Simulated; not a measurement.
Consider the isomerisation: `C/N=C\[SiH3]` → `CN1C[SiH2]1`.

Isolated molecules relaxed with PBE0-D4/def2-TZVP; ΔE leaves out vibrations. CCSD(T)/CBS is the MP2 limit (def2-TZVPP, def2-QZVPP) plus CCSD(T) − MP2 in def2-TZVPP, frozen cores.

```tsv
species	MP2/def2-TZVPP energy (Eh)
`C/N=C\[SiH3]`	-423.88085
`CN1C[SiH2]1`	-423.88008
```

Problem. Work out ΔE.

Solution. ΔE = (-423.88008) − (-423.88085) = 0.00077 Eh = +0.02 eV. CCSD(T)/CBS gives +0.12 eV.

Problem. What do rigid-rotor, harmonic-oscillator terms from PBE0-D4/def2-TZVP frequencies (298.15 K, 1 bar) make of the CCSD(T)/CBS value? (An estimate is asked.)

Solution. The calculation gave: ΔZPE = +0.09 eV, ΔH = +0.20 eV, ΔS = -15 J/(mol·K), ΔG = +0.24 eV.

Largest T1 diagnostic among the species: 0.012.

From r2SCAN to r2SCAN0 (25 % exact exchange), in def2-TZVPP and without D4, ΔE moves by −0.06 eV. In def2-TZVPP, CCSD(T) changes the Hartree–Fock value by −0.16 eV (the triples alone add +0.01 eV) and MP2 changes it by −0.31 eV.

Wall times of runs on species here (11 atoms): PBE0-D4/def2-TZVPP single point (2 runs), 3.1 to 3.8 s each; CCSD(T)/def2-TZVPP single point (2 runs), 3.6 to 8.3 min each. They ran on 2 threads of Arm Neoverse V1 or Intel Xeon at 2.8 GHz. The hosts were shared, so the times are rough. The program was a development build.
